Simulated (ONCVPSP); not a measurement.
Hardness and transferability of assorted potentials

Generated with ld1.x 7.5 (TM, RRKJ, ultrasoft, PAW), atompaw 4.2 or ONCVPSP 4.0.1. The cutoff is in Ry: for ld1.x and atompaw files where the sum of valence levels is converged to 10 mRy in a Bessel basis, for ONCV files where the hardest occupied wave has 1 mHa per electron of residual kinetic energy. The error is the largest all-electron minus pseudo excitation energy over each file’s own test configurations (ionisations up to +4, promotions, holes and added fractions of an electron), all of which were solved. The labels leave out finer settings (local radius, basis sizes, second energies), which also bear on the numbers. Spin-polarised tests are not counted. The rows are a selection from randomly drawn settings: files with unsolved tests, undetermined cutoffs or missed reference levels are left out.

A true bound ghost makes a file unfit for plane-wave use even where its test errors are small: the radial tests pick states by their node count and pass the ghost by.

| element | potential | cutoff (Ry) | largest error (meV) | bound ghosts |
| --- | --- | --- | --- | --- |
| Nb | ONCV, PBEsol, scalar-relativistic, rc 1.90/1.75/2.85 (spd), local smoothed, core correction yes, reference 4s2 4p6 4d4.5 5s0.5, qcut 8.4/6.4/5, projectors 2/3/2 | 39 | -268 | none |
| Mo | ONCV, PBE, scalar-relativistic, rc 2.75/1.25/2.05 (spd), local smoothed, core correction yes, reference 4p6 4d5 5s1, qcut 2.4/7.6/8.3, projectors 2/2/3 | 63 | +70 | s |
| Tc | ONCV, PBE, scalar-relativistic, rc 1.60/1.10/1.90 (spd), local smoothed, core correction yes, reference 4s2 4p6 4d5 5s2, qcut 7/8.1/6.7, projectors 2/2/1 | 67 | -14 | none |
| In | ONCV, PBEsol, scalar-relativistic, rc 1.85/2.70 (sp), local smoothed, core correction yes, reference 5s2 5p0.5, qcut 2.8/2.4, projectors 2/2 | 78 | -198 | none |
| Lu | ONCV, PBE, scalar-relativistic, rc 2.25/2.25/0.85/1.00 (spdf), local smoothed, core correction yes, reference 4d10 4f14 5s2 5p6 5d1 6s1.5, qcut 4.3/7.7/15.5/16.7, projectors 2/1/2/2 | 248 | -313 | s, p |

(1) Fill in the row for Ce: ONCV, LDA (Perdew-Zunger), scalar-relativistic, rc 2.30/2.25/4.00/1.55 (spdf), local smoothed, core correction no, reference 4f1 5s2 5p6 5d1 6s2, qcut 3.9/5.6/4.1/10.5, projectors 2/1/2/2.

(2) Fill in the row for Au: ONCV, PBE, fully relativistic, rc 1.55/1.15/1.40 (spd), local smoothed, core correction yes, reference 5s2 5p6 5d10 6s0.75, qcut 8.5/8.4/7.9, projectors 3/1/1.

(3) Fill in the row for Np: ONCV, PBEsol, scalar-relativistic, rc 2.00/2.10/4.00/1.70 (spdf), local f, core correction yes, reference 5f4 6s2 6p6 6d1 7s1, qcut 5.7/4.2/4.3/8.8, projectors 2/1/3/0.

Answers

(1) cutoff 97 Ry, largest error +102 meV, bound ghosts: none.

(2) cutoff 72 Ry, largest error -13 meV, bound ghosts: none.

(3) cutoff 74 Ry, largest error -21 meV, bound ghosts: s, p.

Cost: 8 timed runs behind this needed 4.6 to 11 s of wall time each (median 7 s), on one thread (processor not recorded).
